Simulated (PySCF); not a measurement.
Isomers of CH6OSi. Gas-phase values, no solvent. One relaxed conformer stands for each flexible species; it need not be the lowest. Strings in code marks are SMILES.

The vertical ionisation energy (Delta-SCF) from two functionals at the same geometries (r2SCAN-D4/def2-TZVP), both in PySCF: PBE-D3(BJ)/def2-TZVP and r2SCAN-D4/def2-TZVP. Delta-SCF ions had no search for a lower state. 

```csv
species,r2SCAN-D4/def2-TZVP (eV)
`OC[SiH3]` (H–O–C–Si torsion 60°),9.84
`[SiH3]OC`,10.27
`C[SiH2]O` (C–Si–O–H torsion 70°),10.47
```

Question: What does PBE-D3(BJ)/def2-TZVP give for each?

Answer: 
- `OC[SiH3]` (H–O–C–Si torsion 60°): 9.72
- `[SiH3]OC`: 10.11
- `C[SiH2]O` (C–Si–O–H torsion 70°): 10.29
Over these rows, drawn at random from the members with no instability flagged (it was tested for open shells, ions and some series alone), PBE minus r2SCAN-D4: mean -0.15 eV, from -0.18 eV to -0.11 eV.
